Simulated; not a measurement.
Input:

Input:
```yaml
crystal:
  periodic: [false, false, false]
  atoms:
    - {symbol: C, position_ang: [-1.67357070, -0.97084829, 0.45329201]}
    - {symbol: C, position_ang: [-1.79093813, 0.52435135, 0.40956587]}
    - {symbol: C, position_ang: [-0.59534498, 1.10576306, 0.09115353]}
    - {symbol: C, position_ang: [0.39670578, 0.12882511, -0.10255537]}
    - {symbol: C, position_ang: [-0.18831254, -1.24855369, 0.10604027]}
    - {symbol: C, position_ang: [1.73028032, 0.36702457, -0.43789477]}
    - {symbol: N, position_ang: [2.84318715, 0.54050552, -0.71652297]}
    - {symbol: H, position_ang: [-2.35535046, -1.44563253, -0.25852550]}
    - {symbol: H, position_ang: [-1.94335982, -1.36367643, 1.43809035]}
    - {symbol: H, position_ang: [-2.70892873, 1.05852060, 0.60667891]}
    - {symbol: H, position_ang: [-0.41931400, 2.16762561, -0.00288616]}
    - {symbol: H, position_ang: [0.33217853, -1.77883239, 0.90697659]}
    - {symbol: H, position_ang: [-0.08045402, -1.86091618, -0.79228271]}
basis:
  gaussian:
    orbitals: STO-3G
hamiltonian:
  xc: {name: PBE0}
magnetization: {spin_polarized: true, initial_magnetization: 1}
```

**Question.** Which total energy does the run end on?

**Answer.** -283.08238 Eh (PBE0/STO-3G). The basis has 41 functions.

It need not be the lowest isomer of its formula.
